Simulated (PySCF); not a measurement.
**Computed NMR parameters against published values**

Atom-mapped SMILES (the numbers label the heavy atoms): `[F:1][c:2]1[c:3]([F:4])[c:5]([F:6])[c:7]([F:8])[c:9]([F:10])[c:11]1[F:12]`.

The calculation (PySCF): geometry: PBE0-D3(BJ)/def2-SVP, GIAO B97-2/pcSseg-2 shieldings. A single conformation, isolated molecule, non-relativistic, equivalent nuclei averaged.

Reference values: measured (G. Saielli, R. Bini, A. Bagno, Computational 19F NMR. 2. Organic compounds, RSC Adv. 2014, ESI (exp. from Berger-Braun-Kalinowski 1994 and Everett 1995)).
```json
{"atoms": "F1/F4/F6/F8/F10/F12", "quantity": "δ 19F vs CFCl3", "reference": "-162.2", "computed": "-166.6"}
```

Reference values: measured (University of Colorado NMR facility, 19F NMR Reference Standards).
```tsv
atoms	quantity	reference	computed
F1/F4/F6/F8/F10/F12	δ 19F vs CFCl3	-164.9	-166.6
```

Computed shifts are σ(ref) − σ with the named reference compound (TMS for H and C) calculated as an isolated molecule at the same level.

**Question.** How far are the unscaled 19F shifts from the references?

**Answer.** Mean signed difference -3.05 ppm, mean absolute 3.05 ppm over 2 comparisons; the largest is -4.4 ppm at F1/F4/F6/F8/F10/F12 (aryl fluorine).

2 of the 6 published NMR values on file for this molecule are compared.

The B97-2/pcSseg-2 NMR shielding run behind this (12 atoms in its input) took 61 s of wall time on 2 threads of Intel Xeon Platinum 8581C, with a peak memory of 2.5 GiB. The host was shared, so the time is rough.
